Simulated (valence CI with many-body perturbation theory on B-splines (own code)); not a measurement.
## Level structure of Lv⁸⁴⁺

Level of theory: valence CI with perturbative core correlation (CI+MBPT): four valence electrons over a frozen Dirac-Fock core [Ar] 3d10, a basis of 11 s, 11 p, 9 d, 7 f, 5 g, 2 h, 1 i functions for each j, with the one-electron correlation potential Σ1, the two-electron term Σ2, the three-electron term Σ3, Breit, model QED; selected CI, second order for the rest (own B-spline code, finite nucleus).

No measured spectrum was set against this ion. As an estimate, large intervals hold to a few tenths of a per cent, small ones and those within an open d or f shell to about a per cent. The start configuration was taken from a lighter ion of the sequence.

Levels 46 to 84 of 84, with energies above the lowest level, (4s^2 4p1/2^2) J=0. "Leading %" is the weight of the configuration and term that name the level; weights of strongly mixed levels are sums over their largest components and can fall short. In the jj column 3d3/2^4 stands for four electrons in 3d with j = 3/2. Lifetimes count E1, E2, E3, M1 and M2 decay at the calculated energies, and are blank where another channel may lead or the interval is too uncertain; long ones can be off by a factor of two.

| No. | Configuration | Term | J | E (× 10³ cm⁻¹) | Leading % | Leading jj | Lifetime | Second component |
| --- | --- | --- | --- | --- | --- | --- | --- | --- |
| 46 | 4s 4p2 4d | 3D | 1 | 23472 | 28 | 4s 4p1/2 4p3/2 4d3/2 (99 %) | 17.6 fs | 13 % 4s 4p2 4d 5F |
| 47 | 4s 4p2 4d | 3D | 2 | 23498 | 31 | 4s 4p1/2 4p3/2 4d3/2 (96 %) | 13.9 fs | 17 % 4s 4p2 4d 5P |
| 48 | 4s 4p2 4d | 3D | 1 | 23506 | 34 | 4s 4p1/2 4p3/2 4d3/2 (99 %) | 17.2 fs | 24 % 4s 4p2 4d 5P |
| 49 | 4s 4p2 4d | 3F | 3 | 23508 | 26 | 4s 4p1/2 4p3/2 4d3/2 (99 %) | 17.1 fs | 21 % 4s 4p2 4d 3D |
| 50 | 4s2 4p 4d | 1P° | 1 | 23518 | 61 | 4s^2 4p3/2 4d5/2 (99 %) | 285 fs | 27 % 4s2 4p 4d 3P° |
| 51 | 4s 4p2 4d | 3D | 1 | 23702 | 35 | 4s 4p1/2 4p3/2 4d3/2 (99 %) | 8.81 fs | 27 % 4s 4p2 4d 1P |
| 52 | 4s 4p2 4d | 3F | 2 | 23717 | 30 | 4s 4p1/2 4p3/2 4d3/2 (92 %) | 9.00 fs | 19 % 4s 4p2 4d 1D |
| 53 | 4s 4p2 4d | 3P | 0 | 23742 | 68 | 4s 4p1/2 4p3/2 4d3/2 (86 %) | 9.74 fs | 17 % 4s 4p2 4d 1S |
| 54 | 4s2 4d2 | 3F | 2 | 24383 | 63 | 4s^2 4d3/2^2 (91 %) | 7.64 fs | 24 % 4s2 4d2 1D |
| 55 | 4s2 4d2 | 3P | 0 | 24528 | 57 | 4s^2 4d3/2^2 (91 %) | 7.58 fs | 34 % 4s2 4d2 1S |
| 56 | 4s 4p2 4d | 5D | 4 | 24738 | 46 | 4s 4p1/2 4p3/2 4d5/2 (100 %) | 2.70 ps | 34 % 4s 4p2 4d 5F |
| 57 | 4s 4p2 4d | 3G | 5 | 24895 | 65 | 4s 4p1/2 4p3/2 4d5/2 (99 %) | 18.3 ps | 35 % 4s 4p2 4d 5F |
| 58 | 4s 4p2 4d | 3P | 2 | 24901 | 35 | 4s 4p1/2 4p3/2 4d5/2 (99 %) | 112 fs | 17 % 4s 4p2 4d 5P |
| 59 | 4s 4p2 4d | 3F | 3 | 24984 | 39 | 4s 4p1/2 4p3/2 4d5/2 (99 %) | 232 fs | 30 % 4s 4p2 4d 5P |
| 60 | 4s 4p2 4d | 3D | 3 | 25046 | 62 | 4s 4p1/2 4p3/2 4d5/2 (99 %) | 97.5 fs | 10 % 4s 4p2 4d 5D |
| 61 | 4s 4p2 4d | 3P | 1 | 25067 | 32 | 4s 4p1/2 4p3/2 4d5/2 (99 %) | 270 fs | 29 % 4s 4p2 4d 3D |
| 62 | 4s 4p2 4d | 3F | 4 | 25084 | 38 | 4s 4p1/2 4p3/2 4d5/2 (97 %) | 104 fs | 37 % 4s 4p2 4d 1G |
| 63 | 4s 4p2 4d | 1D | 2 | 25102 | 33 | 4s 4p1/2 4p3/2 4d5/2 (98 %) | 88.4 fs | 16 % 4s 4p2 4d 3F |
| 64 | 4s 4p2 4d | 3D | 3 | 25142 | 42 | 4s 4p1/2 4p3/2 4d5/2 (98 %) | 21.5 fs | 25 % 4s 4p2 4d 3F |
| 65 | 4s 4p2 4d | 3F | 4 | 25175 | 62 | 4s 4p1/2 4p3/2 4d5/2 (96 %) | 36.5 fs | 22 % 4s 4p2 4d 3G |
| 66 | 4s 4p2 4d | 3D | 1 | 25190 | 36 | 4s 4p1/2 4p3/2 4d5/2 (97 %) | 46.5 fs | 23 % 4s 4p2 4d 1P |
| 67 | 4p3 4d | 3D° | 2 | 25205 | 30 | 4p1/2^2 4p3/2 4d3/2 (92 %) | 55.3 fs | 18 % 4p3 4d 3F° |
| 68 | 4p3 4d | 3P° | 0 | 25260 | 62 | 4p1/2^2 4p3/2 4d3/2 (94 %) | 45.9 fs | 22 % 4p3 4d 5D° |
| 69 | 4s 4p2 4d | 3S | 1 | 25286 | 29 | 4s 4p1/2 4p3/2 4d5/2 (98 %) | 54.4 fs | 24 % 4s 4p2 4d 1P |
| 70 | 4s 4p2 4d | 3P | 0 | 25288 | 54 | 4s 4p1/2 4p3/2 4d5/2 (97 %) | 160 fs | 41 % 4s 4p2 4d 1S |
| 71 | 4p3 4d | 3D° | 1 | 25301 | 35 | 4p1/2^2 4p3/2 4d3/2 (97 %) | 38.0 fs | 27 % 4p3 4d 3P° |
| 72 | 4s 4p2 4d | 3D | 2 | 25305 | 39 | 4s 4p1/2 4p3/2 4d5/2 (96 %) | 27.7 fs | 26 % 4s 4p2 4d 1D |
| 73 | 4p3 4d | 3F° | 3 | 25310 | 27 | 4p1/2^2 4p3/2 4d3/2 (97 %) | 29.4 fs | 22 % 4p3 4d 3G° |
| 74 | 4s 4p2 4d | 1F | 3 | 25319 | 46 | 4s 4p1/2 4p3/2 4d5/2 (96 %) | 27.4 fs | 26 % 4s 4p2 4d 3F |
| 75 | 4s 4p2 4d | 3P | 2 | 25342 | 44 | 4s 4p1/2 4p3/2 4d5/2 (97 %) | 22.5 fs | 17 % 4s 4p2 4d 3F |
| 76 | 4s 4p 4d2 | 5G° | 2 | 25698 | 51 | 4s 4p1/2 4d3/2^2 (96 %) | 48.2 fs | 35 % 4s 4p 4d2 3F° |
| 77 | 4s 4p 4d2 | 3G° | 3 | 25848 | 26 | 4s 4p1/2 4d3/2^2 (98 %) | 48.2 fs | 21 % 4s 4p 4d2 5G° |
| 78 | 4s2 4d2 | 3F | 3 | 25888 | 44 | 4s^2 4p3/2 4f5/2 (54 %) | 32.7 fs | 26 % 4s2 4p 4f 3F |
| 79 | 4s2 4d2 | 1G | 4 | 25906 | 36 | 4s^2 4p3/2 4f5/2 (50 %) | 27.5 fs | 27 % 4s2 4p 4f 3G |
| 80 | 4s2 4p 4f | 3F | 2 | 25973 | 29 | 4s^2 4p3/2 4f5/2 (56 %) | 30.5 fs | 20 % 4s2 4p 4f 3D |
| 81 | 4s 4p 4d2 | 3P° | 0 | 25994 | 52 | 4s 4p1/2 4d3/2^2 (94 %) | 15.7 fs | 39 % 4s 4p 4d2 5D° |
| 82 | 4s2 4d2 | 3F | 3 | 26050 | 50 | 4s^2 4d3/2 4d5/2 (50 %) | 24.1 fs | 21 % 4s2 4p 4f 3F |
| 83 | 4s2 4p 4f | 3D | 1 | 26053 | 55 | 4s^2 4p3/2 4f5/2 (55 %) | 31.9 fs | 43 % 4s2 4d2 3P |
| 84 | 4s2 4d2 | 3P | 1 | 26069 | 52 | 4s^2 4d3/2 4d5/2 (52 %) | 25.0 fs | 44 % 4s2 4p 4f 3D |

Where two levels of one J and parity lie close, their mixing, g and order are uncertain.

Timing: the calculation behind this took 10 min of wall time on one thread of AMD EPYC 7571. The host was shared with other jobs.
